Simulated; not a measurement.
Q: Valence configurations of Mt (all share [Rn]). Method: scalar-relativistic Kohn-Sham, r2SCAN, spin-polarised, spherical densities, finite nucleus; open shells are filled with parallel spins first (spin-orbit coupling, left out, can overturn this in heavy ions); meta-GGA in the generalised Kohn-Sham scheme; Fermi nuclear charge, rms radius 6.02 fm (estimated from 0.836 A^(1/3) + 0.57 fm); computed with a radial shooting solver on a logarithmic mesh with Libxc functionals. Order these by energy: 5f13 6d8 7s1 7p1; 5f14 6d5 7s2 7p2; 5f12 6d9 7s2; 5f13 6d8 7s2; 5f14 6d7 7s2; 5f14 6d7 7s1.5 7p0.5; 5f14 6d7 7s1 7p1; 5f14 6d8 7s1; 5f14 6d6 7s2 7p1; 5f13 6d7 7s2 7p1.

A: From the lowest, in eV above it: 5f14 6d7 7s2 0.000; 5f14 6d8 7s1 2.483; 5f14 6d7 7s1.5 7p0.5 3.135; 5f14 6d6 7s2 7p1 4.275; 5f14 6d7 7s1 7p1 5.908; 5f14 6d5 7s2 7p2 9.104; 5f13 6d8 7s2 47.901; 5f13 6d7 7s2 7p1 53.707; 5f13 6d8 7s1 7p1 54.486; 5f12 6d9 7s2 99.966. A standard periodic table (an extrapolation for this element) lists [Rn] 5f14 6d7 7s2 as the ground configuration; this level of theory agrees among the configurations tried. The energies are those of spherical high-spin densities, not of single terms.

Time and hardware: 10 timed runs behind this took 0.41 to 0.45 s of wall time each (median 0.42 s), on one thread (processor not recorded).
